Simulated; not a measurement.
`C[SiH2][NH][ZnH]` → `[SiH2]` + `C[NH][ZnH]` at 400 K and 1 bar (silylene formation by 1,1-elimination).

Isolated molecules relaxed with PBE0-D4/def2-TZVP; ΔE leaves out vibrations. CCSD(T)/CBS is the MP2 limit (def2-TZVPP, def2-QZVPP) plus CCSD(T) − MP2 in def2-TZVPP, frozen cores. This one scheme is used for every species. Scalar relativity is left out up to krypton. Each species was taken in one conformer, which may not be the lowest.

```json
{"species": "`C[SiH2][NH][ZnH]`", "CCSD(T)/CBS energy (Eh)": "-2164.46335", "H − E (kJ/mol)": "233.3", "S (J/(mol·K))": "393.7"}
{"species": "`[SiH2]`", "CCSD(T)/CBS energy (Eh)": "-290.19011", "H − E (kJ/mol)": "44.2", "S (J/(mol·K))": "218.1"}
{"species": "`C[NH][ZnH]`", "CCSD(T)/CBS energy (Eh)": "-1874.12279", "H − E (kJ/mol)": "180.7", "S (J/(mol·K))": "329.0"}
```

H − E and S are ideal-gas, rigid-rotor, harmonic terms from PBE0-D4/def2-TZVP, for one conformer and one mirror image of each species. 1 Eh = 2625.50 kJ/mol, R = 8.31446 J/(mol·K).

Task: By hand: ΔE, ΔH, ΔS and ΔG.

Result: ΔE = (-290.19011) + (-1874.12279) − (-2164.46335) = 0.15045 Eh = 395.0 kJ/mol. Δ(H − E) = 44.2 + 180.7 − 233.3 = -8.4, so ΔH = 386.6 kJ/mol. ΔS = 218.1 + 329.0 − 393.7 = 153.4 J/(mol·K). ΔG = 386.6 − 400 × (153.4)/1000 = 325.2 kJ/mol.

Task: By hand: the equilibrium constant, and the temperature at which ΔG would vanish if ΔH and ΔS stayed fixed.

Result: log₁₀ K = −ΔG/(RT ln 10) = -42.5. ΔG = 0 at ΔH/ΔS = 2520 K, far beyond where these terms or the molecules hold.

The number of gas molecules changes by +1, which sets the sign of ΔS. A doubt of 5 kJ/mol in ΔE shifts log₁₀ K by 0.7 here. Other conformers and mirror images would add mixing entropy, several J/(mol·K) or more a flexible species. Modes under 60 cm⁻¹, often nearly free rotors, make the harmonic entropy too high. These are equilibria of isolated gas molecules and say nothing of rates. Largest T1 diagnostic: 0.015 (customary marks: 0.02 for closed shells, 0.045 for open ones).

Wall times of runs on species here (3 to 11 atoms): CCSD(T)/def2-TZVPP single point, 0.35 s on 2 threads; PBE0-D4/def2-TZVPP single point (3 runs), 0.25 to 2.9 s each on 2 to 4 threads; CCSD(T)/def2-QZVPP single point, 2.1 s on 2 threads; PBE0-D4/def2-TZVP relaxation (3 runs), 1.3 to 52 s each on 2 to 4 threads; PBE0-D4/def2-TZVP vibrational analysis (3 runs), 0.9 s to 2.6 min each on 2 to 4 threads. They ran on Intel Xeon Platinum 8488C or Intel Xeon Platinum 8581C (where recorded). Some hosts were shared, so the times are rough. The program was a development build.
